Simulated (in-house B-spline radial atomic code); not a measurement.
Whole-atom quantities along the 65-electron series, configuration [Kr] 4d10 4f14 5s2 5p3. Breit and QED terms are first order and not part of the total energy; the density at the nucleus is averaged over the nuclear charge. Computed with a radial B-spline atomic code at the basis-set limit: Dirac-Hartree-Fock, average of the configuration, finite nuclei.

For ions that NIST doesn't list, the configuration is carried over from the isoelectronic series.

| ion | Z | E/Z² (Eh) | Σ<r²> (bohr²) | n(0)/Z³ (bohr⁻³) | Lamb diamagnetic shielding (ppm) | repulsion over attraction | Breit energy (eV) | vacuum polarisation (eV) | Dirac less non-relativistic energy (Eh) |
| --- | --- | --- | --- | --- | --- | --- | --- | --- | --- |
| Th25+ | 90 | -3.242 | 7.8283 | 6.3199 | 12999.4 | 0.11925 | 914.64 | -191.77 | -2147.03 |
| Pa26+ | 91 | -3.2604 | 7.5139 | 6.6898 | 13239 | 0.11786 | 951.78 | -204.42 | -2263.22 |
| U27+ | 92 | -3.2787 | 7.2185 | 6.9215 | 13481 | 0.11649 | 990 | -217.44 | -2383.73 |
| Np28+ | 93 | -3.2972 | 6.9402 | 7.3578 | 13729 | 0.11511 | 1029.56 | -231.86 | -2511 |
| Pu29+ | 94 | -3.3157 | 6.6778 | 7.6212 | 13979.2 | 0.11375 | 1070.24 | -246.62 | -2642.75 |
| Am30+ | 95 | -3.3343 | 6.43 | 8.0111 | 14235.1 | 0.11239 | 1112.29 | -262.69 | -2781.23 |
| Cm31+ | 96 | -3.353 | 6.1956 | 8.5161 | 14496.6 | 0.11103 | 1155.75 | -280.13 | -2926.66 |
| Bk32+ | 97 | -3.3718 | 5.9737 | 8.9747 | 14762.4 | 0.10968 | 1200.54 | -298.48 | -3078.15 |
| Cf33+ | 98 | -3.3907 | 5.7633 | 9.4343 | 15033.1 | 0.10834 | 1246.72 | -317.97 | -3236.3 |
| Es34+ | 99 | -3.4097 | 5.5637 | 9.9469 | 15309.5 | 0.107 | 1294.39 | -338.85 | -3401.76 |
| Fm35+ | 100 | -3.4288 | 5.374 | 10.46 | 15591.4 | 0.10566 | 1343.56 | -361.03 | -3574.45 |
| Md36+ | 101 | -3.4481 | 5.1936 | 11.042 | 15879.7 | 0.10433 | 1394.34 | -384.87 | -3755.2 |
| No37+ | 102 | -3.4676 | 5.0218 | 11.664 | 16174.5 | 0.103 | 1446.74 | -410.37 | -3944.11 |
| Lr38+ | 103 | -3.4872 | 4.8582 | 12.266 | 16475.3 | 0.10168 | 1500.78 | -437.37 | -4141.05 |
| Rf39+ | 104 | -3.507 | 4.702 | 12.973 | 16784 | 0.10036 | 1556.64 | -466.55 | -4347.39 |
| Db40+ | 105 | -3.5271 | 4.553 | 13.729 | 17100.2 | 0.099045 | 1614.31 | -497.81 | -4563.07 |
| Sg41+ | 106 | -3.5473 | 4.4106 | 14.54 | 17424.5 | 0.097729 | 1673.89 | -531.31 | -4788.53 |
| Bh42+ | 107 | -3.5678 | 4.2745 | 15.41 | 17757.3 | 0.096415 | 1735.44 | -567.23 | -5024.21 |
| Hs43+ | 108 | -3.5886 | 4.1442 | 16.373 | 18099.5 | 0.095101 | 1799.08 | -605.95 | -5270.9 |
| Mt44+ | 109 | -3.6096 | 4.0195 | 17.262 | 18449.1 | 0.093798 | 1864.69 | -646.71 | -5527.51 |
| Ds45+ | 110 | -3.6308 | 3.9 | 18.261 | 18809.3 | 0.092493 | 1932.58 | -690.71 | -5796.21 |
| Rg46+ | 111 | -3.6525 | 3.7853 | 19.423 | 19181.4 | 0.091181 | 2002.91 | -738.53 | -6078.03 |
| Cn47+ | 112 | -3.6745 | 3.6753 | 20.613 | 19564 | 0.089874 | 2075.6 | -789.59 | -6372.25 |
| Fl49+ | 114 | -3.7195 | 3.4682 | 23.287 | 20366 | 0.087255 | 2228.79 | -903.79 | -7002.21 |
| Mc50+ | 115 | -3.7426 | 3.3706 | 24.84 | 20788.1 | 0.08594 | 2309.62 | -968.02 | -7339.92 |
| Lv51+ | 116 | -3.7662 | 3.2767 | 26.434 | 21223.3 | 0.084627 | 2393.3 | -1036.7 | -7692.63 |
| Ts52+ | 117 | -3.7902 | 3.1863 | 28.209 | 21674.9 | 0.083309 | 2480.16 | -1111.23 | -8062.5 |
| Og53+ | 118 | -3.8148 | 3.0993 | 30.126 | 22143.1 | 0.081987 | 2570.32 | -1191.73 | -8449.89 |

(1) With what power of Z does the column «Σ<r²> (bohr²)» change over this range?

Answers

(1) A fit of the logarithm of its size against log Z from Z = 90 to 118 has slope -3.41. Unscreened non-relativistic hydrogenic orbitals would give -2.

Time and hardware: 56 timed runs behind this needed 0.06 to 1.8 s of wall time each (median 0.46 s), on one thread (processor not recorded).
